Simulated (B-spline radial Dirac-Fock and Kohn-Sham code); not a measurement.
Electron momentum distribution of Rn³²⁺: Compton profiles

System: Rn³²⁺, [Kr] 4d10 4f8.

Calculated with an atomic code on a B-spline grid, using the impulse approximation on Dirac-Fock orbitals of the configuration average with a finite nucleus. pz is in atomic units of momentum; subshell profiles are per electron, for a selection of subshells; open shells are spread over both j values by their weights.

```tsv
pz	J total	J 2p3/2	J 3s1/2	J 4f5/2	J 4f7/2
0	2.543	0.0165	0.0641	0.0476	0.0481
0.67	2.532	0.0165	0.0635	0.0476	0.0481
0.98	2.520	0.0165	0.0629	0.0476	0.0481
1.4	2.497	0.0165	0.0616	0.0476	0.0481
2.1	2.437	0.0165	0.0587	0.0476	0.0481
3.1	2.305	0.0164	0.0529	0.0475	0.0480
4.5	2.033	0.0164	0.0428	0.0465	0.0469
6.5	1.550	0.0163	0.0281	0.0409	0.0410
9.5	0.9579	0.0160	0.0124	0.0251	0.0249
14	0.5224	0.0149	0.00522	0.00811	0.00787
20	0.2701	0.0122	0.00474	0.00149	0.00141
30	0.1079	0.00705	0.00176	0.000104	9.44e-05
44	0.03943	0.00254	0.000224	4.65e-06	3.97e-06
64	0.01382	0.000552	0.000153	< 1e-6	< 1e-6
93	0.004659	7.78e-05	8.66e-05	< 1e-6	< 1e-6
140	0.001253	6.72e-06	2.48e-05	< 1e-6	< 1e-6
```

J(0) = 2.543. The 4d5/2 subshell gives the largest part, 15 %.

Mean momentum ⟨p⟩ by subshell (a.u.): 1s1/2 98.3, 2s1/2 35.0, 2p1/2 45.7, 2p3/2 38.2, 3s1/2 17.6, 3p1/2 20.9, 3p3/2 18.7, 3d3/2 22.5, 3d5/2 21.8, 4s1/2 9.69, 4p1/2 10.9, 4p3/2 10.1, 4d3/2 11.3, 4d5/2 11.0, 4f5/2 12.2, 4f7/2 12.1.
